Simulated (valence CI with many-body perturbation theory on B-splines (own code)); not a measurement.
# Cf⁸³⁺: electric-dipole lines

Calculated by relativistic CI+MBPT: five valence electrons over a frozen Dirac-Fock core [Ne], a basis of 9 s, 9 p, 8 d, 6 f, 3 g, 1 h functions for each j, with the one-electron correlation potential Σ1 (screened to all orders), the two-electron term Σ2, the three-electron term Σ3, Breit, model QED; selected single and double excitations, second order for the rest (own B-spline code, finite nucleus).

No measured spectrum was set against this ion. As an estimate, large intervals hold to a few tenths of a per cent, small ones and those within an open d or f shell to about a per cent. Among the levels kept, up to 620 cm⁻¹ of a level comes from second order outside the variational space, and about a tenth of that is noise between levels of different J, which matters for small intervals.

Lines 151 to 200 of 226 in falling wavelength, among levels below 2496.1 eV, chosen from the strongest by gf and those to the six lowest levels. Wavelengths and rates use the calculated energies. Electric multipoles are in the length gauge, E1 and E2 with the static RPA response of the core. Weak lines are less certain than strong ones. Lines between different terms over intervals too small for the method are left out, as are lines whose strength nearly cancels. The highest levels of a list are the least certain.

Levels are named by their leading jj configuration (3d3/2^4 stands for four electrons in 3d with j = 3/2), which in mixed levels can hold well under half, so a name can repeat and another be missing. Letters in brackets count levels of one name in rising energy.

| λ vac (nm) | Upper | Lower | A (s⁻¹) | S (a.u.) |
| --- | --- | --- | --- | --- |
| 1.843 | (3s^2 3p1/2 3d3/2 3d5/2) J=5/2 [b] | (3s^2 3p1/2 3p3/2 3d3/2) J=3/2 [a] | 9.96e+10 | 1.85e-03 |
| 1.834 | (3s 3p1/2^2 3p3/2 3d5/2) J=7/2 [b] | (3s 3p1/2^2 3p3/2^2) J=5/2 | 6.51e+11 | 1.59e-02 |
| 1.829 | (3s^2 3p1/2 3d3/2 3d5/2) J=3/2 [a] | (3s^2 3p1/2 3p3/2 3d3/2) J=3/2 [a] | 1.85e+11 | 2.23e-03 |
| 1.803 | (3s^2 3p1/2 3p3/2 3d5/2) J=3/2 [b] | (3s^2 3p1/2 3p3/2^2) J=3/2 | 2.59e+08 | 2.99e-06 |
| 1.793 | (3s^2 3p1/2 3d3/2 3d5/2) J=5/2 [a] | (3s 3p1/2^2 3p3/2^2) J=5/2 | 5.70e+10 | 9.72e-04 |
| 1.793 | (3s^2 3p1/2 3p3/2 3d5/2) J=1/2 | (3s^2 3p1/2 3p3/2^2) J=3/2 | 1.85e+11 | 1.05e-03 |
| 1.784 | (3s^2 3p1/2 3d3/2 3d5/2) J=7/2 [a] | (3s 3p1/2^2 3p3/2^2) J=5/2 | 4.91e+10 | 1.10e-03 |
| 1.773 | (3s 3p1/2^2 3p3/2 3d5/2) J=3/2 [b] | (3s 3p1/2^2 3p3/2^2) J=5/2 | 7.00e+10 | 7.71e-04 |
| 1.698 | (3s^2 3p1/2 3d3/2 3d5/2) J=7/2 [b] | (3s^2 3p1/2 3p3/2 3d3/2) J=5/2 [a] | 2.99e+10 | 5.77e-04 |
| 1.616 | (3s^2 3p1/2 3p3/2^2) J=3/2 | (3s^2 3p1/2^2 3d5/2) J=5/2 | 2.87e+07 | 2.39e-07 |
| 1.584 | (3s^2 3p1/2 3p3/2^2) J=5/2 | (3s^2 3p1/2^2 3d5/2) J=5/2 | 4.98e+08 | 5.86e-06 |
| 1.360 | (3s 3p1/2^2 3d3/2^2) J=3/2 | (3s^2 3p1/2 3p3/2^2) J=1/2 | 2.78e+05 | 1.38e-09 |
| 1.327 | (3s 3p1/2^2 3d3/2^2) J=3/2 | (3s^2 3p1/2 3p3/2^2) J=5/2 | 2.81e+07 | 1.30e-07 |
| 1.306 | (3s 3p1/2^2 3d3/2^2) J=5/2 | (3s^2 3p1/2 3p3/2^2) J=5/2 | 1.49e+07 | 9.79e-08 |
| 1.305 | (3s 3p1/2^2 3d3/2^2) J=3/2 | (3s^2 3p1/2 3p3/2^2) J=3/2 | 4.05e+05 | 1.78e-09 |
| 1.294 | (3s 3p1/2^2 3d3/2^2) J=1/2 | (3s^2 3p1/2 3p3/2^2) J=1/2 | 3.41e+04 | 7.29e-11 |
| 1.285 | (3s 3p1/2^2 3d3/2^2) J=5/2 | (3s^2 3p1/2 3p3/2^2) J=3/2 | 9.88e+07 | 6.21e-07 |
| 1.244 | (3s 3p1/2^2 3d3/2^2) J=1/2 | (3s^2 3p1/2 3p3/2^2) J=3/2 | 8.87e+07 | 1.69e-07 |
| 1.144 | (3s^2 3p1/2 3p3/2^2) J=3/2 | (3s^2 3p1/2^2 3d3/2) J=3/2 | 6.66e+06 | 1.97e-08 |
| 1.128 | (3s^2 3p1/2 3p3/2^2) J=5/2 | (3s^2 3p1/2^2 3d3/2) J=3/2 | 9.94e+09 | 4.22e-05 |
| 1.105 | (3s^2 3p1/2 3p3/2^2) J=1/2 | (3s^2 3p1/2^2 3d3/2) J=3/2 | 8.07e+08 | 1.07e-06 |
| 0.9018 | (3s 3p1/2^2 3p3/2 3d3/2) J=5/2 [a] | (3s^2 3p1/2^2 3d5/2) J=5/2 | 4.82e+08 | 1.05e-06 |
| 0.9003 | (3s 3p1/2^2 3p3/2 3d3/2) J=3/2 [a] | (3s^2 3p1/2^2 3d5/2) J=5/2 | 6.05e+08 | 8.71e-07 |
| 0.8912 | (3s 3p1/2^2 3p3/2 3d3/2) J=7/2 | (3s^2 3p1/2^2 3d5/2) J=5/2 | 9.14e+10 | 2.55e-04 |
| 0.8774 | (3s 3p1/2^2 3p3/2 3d3/2) J=3/2 [b] | (3s^2 3p1/2^2 3d5/2) J=5/2 | 1.13e+10 | 1.51e-05 |
| 0.8743 | (3s^2 3p1/2 3d3/2^2) J=5/2 | (3s^2 3p1/2^2 3d5/2) J=5/2 | 1.42e+10 | 2.81e-05 |
| 0.8516 | (3s 3p1/2^2 3p3/2 3d3/2) J=5/2 [b] | (3s^2 3p1/2^2 3d5/2) J=5/2 | 6.21e+09 | 1.14e-05 |
| 0.8149 | (3s^2 3p1/2 3d3/2^2) J=3/2 | (3s^2 3p1/2^2 3d5/2) J=5/2 | 1.54e+10 | 1.64e-05 |
| 0.7329 | (3s 3p1/2^2 3p3/2 3d3/2) J=5/2 [a] | (3s^2 3p1/2^2 3d3/2) J=3/2 | 9.59e+10 | 1.12e-04 |
| 0.7319 | (3s 3p1/2^2 3p3/2 3d3/2) J=3/2 [a] | (3s^2 3p1/2^2 3d3/2) J=3/2 | 7.42e+11 | 5.75e-04 |
| 0.7312 | (3s 3p1/2^2 3p3/2 3d5/2) J=5/2 | (3s^2 3p1/2^2 3d5/2) J=5/2 | 2.70e+12 | 3.12e-03 |
| 0.7309 | (3s 3p1/2^2 3p3/2^2) J=5/2 | (3s^2 3p1/2^2 3p3/2) J=3/2 | 3.96e+12 | 4.58e-03 |
| 0.7299 | (3s 3p1/2^2 3p3/2 3d3/2) J=1/2 [a] | (3s^2 3p1/2^2 3d3/2) J=3/2 | 1.04e+11 | 3.99e-05 |
| 0.7271 | (3s 3p1/2^2 3p3/2 3d5/2) J=7/2 [a] | (3s^2 3p1/2^2 3d5/2) J=5/2 | 4.66e+11 | 7.08e-04 |
| 0.7244 | (3s 3p1/2^2 3p3/2 3d5/2) J=3/2 [a] | (3s^2 3p1/2^2 3d5/2) J=5/2 | 1.95e+12 | 1.46e-03 |
| 0.7191 | (3s 3p1/2^2 3p3/2 3d5/2) J=7/2 [b] | (3s^2 3p1/2^2 3d5/2) J=5/2 | 1.04e+13 | 1.53e-02 |
| 0.7178 | (3s^2 3p1/2 3p3/2 3d3/2) J=3/2 [a] | (3s^2 3p1/2^2 3p3/2) J=3/2 | 4.50e+12 | 3.29e-03 |
| 0.7167 | (3s 3p1/2^2 3p3/2 3d3/2) J=3/2 [b] | (3s^2 3p1/2^2 3d3/2) J=3/2 | 5.24e+12 | 3.81e-03 |
| 0.7147 | (3s^2 3p1/2 3d3/2^2) J=5/2 | (3s^2 3p1/2^2 3d3/2) J=3/2 | 3.98e+12 | 4.30e-03 |
| 0.7134 | (3s 3p1/2^2 3p3/2^2) J=1/2 | (3s^2 3p1/2^2 3p3/2) J=3/2 | 5.56e+12 | 1.99e-03 |
| 0.7127 | (3s^2 3p1/2 3d3/2 3d5/2) J=5/2 [a] | (3s^2 3p1/2^2 3d5/2) J=5/2 | 1.02e+12 | 1.09e-03 |
| 0.7123 | (3s^2 3p1/2 3p3/2 3d3/2) J=5/2 [a] | (3s^2 3p1/2^2 3p3/2) J=3/2 | 5.11e+08 | 5.47e-07 |
| 0.7112 | (3s^2 3p1/2 3d3/2 3d5/2) J=7/2 [a] | (3s^2 3p1/2^2 3d5/2) J=5/2 | 9.81e+11 | 1.39e-03 |
| 0.7095 | (3s^2 3p1/2 3p3/2 3d3/2) J=1/2 [a] | (3s^2 3p1/2^2 3p3/2) J=3/2 | 3.46e+11 | 1.22e-04 |
| 0.7095 | (3s 3p1/2^2 3p3/2 3d5/2) J=3/2 [b] | (3s^2 3p1/2^2 3d5/2) J=5/2 | 6.49e+12 | 4.58e-03 |
| 0.7088 | (3s 3p1/2^2 3p3/2 3d3/2) J=1/2 [b] | (3s^2 3p1/2^2 3d3/2) J=3/2 | 1.30e+13 | 4.56e-03 |
| 0.7085 | (3s^2 3p1/2 3p3/2 3d3/2) J=3/2 [b] | (3s^2 3p1/2^2 3p3/2) J=3/2 | 4.41e+12 | 3.09e-03 |
| 0.7076 | (3s^2 3p1/2 3d3/2 3d5/2) J=5/2 [b] | (3s^2 3p1/2^2 3d5/2) J=5/2 | 2.88e+12 | 3.02e-03 |
| 0.7056 | (3s^2 3p1/2 3d3/2 3d5/2) J=3/2 [a] | (3s^2 3p1/2^2 3d5/2) J=5/2 | 5.38e+11 | 3.73e-04 |
| 0.6994 | (3s 3p1/2^2 3p3/2 3d3/2) J=5/2 [b] | (3s^2 3p1/2^2 3d3/2) J=3/2 | 4.34e+13 | 4.39e-02 |

The run behind this took 2.8 min of wall time on one thread of Arm Neoverse V1. The host was shared with other jobs, which can slow a run.
